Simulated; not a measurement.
Reaction (formal exchange of groups at a B–Si bond): `OB([SiH3])Cl` + `CF` → `OB(Cl)CF` + SiH₄

Isolated molecules relaxed with PBE0-D4/def2-TZVP; ΔE leaves out vibrations. CCSD(T)/CBS adds triple-zeta CCSD(T) − MP2 to the extrapolated MP2 energy (def2 sets, frozen cores). This one scheme is used for every species. DFT in def2-TZVPP. B3LYP here is the variant with VWN-RPA as its local correlation; programs differ in this. One conformer a species, not always the lowest.

```tsv
level	ΔE (kJ/mol)
LDA (SPW92)	-5.9
r2SCAN-D4	-4.4
B3LYP-D4	-3.5
revPBE	4.6
r2SCAN	-4.4
CAM-B3LYP	-8.5
CCSD(T)/def2-SVP	-8.7
MP2/CBS(def2)	-3.3
```

**Question.** What does CCSD(T)/CBS give? (Best estimate.)

**Answer.** The calculation gave: -1.6 kJ/mol. The listed levels differ from it by -4.3, -2.8, -1.9, 6.2, -2.8, -6.9, -7.1, -1.7 kJ/mol.

Largest T1 diagnostic among the species: 0.013.

From BLYP to BHLYP (50 % exact exchange), in def2-TZVPP and without D4, ΔE moves by −6.5 kJ/mol. At CCSD(T), def2-SVP lies −7.0 kJ/mol from the extrapolated value and def2-TZVPP −2.4 kJ/mol.

CCSD(T)/CBS has its own doubt, a few kJ/mol and more with outer-core shells, so smaller differences from it don't rank the levels.

Wall times of runs on species here (5 to 8 atoms): CCSD(T)/def2-SVP single point (4 runs), 0.15 to 4.1 s each; PBE0-D4/def2-TZVP vibrational analysis (4 runs), 7.5 s to 2 min each. They ran on 2 threads of Arm Neoverse V2 (where recorded). Some hosts were shared with other jobs. The program was a development build.
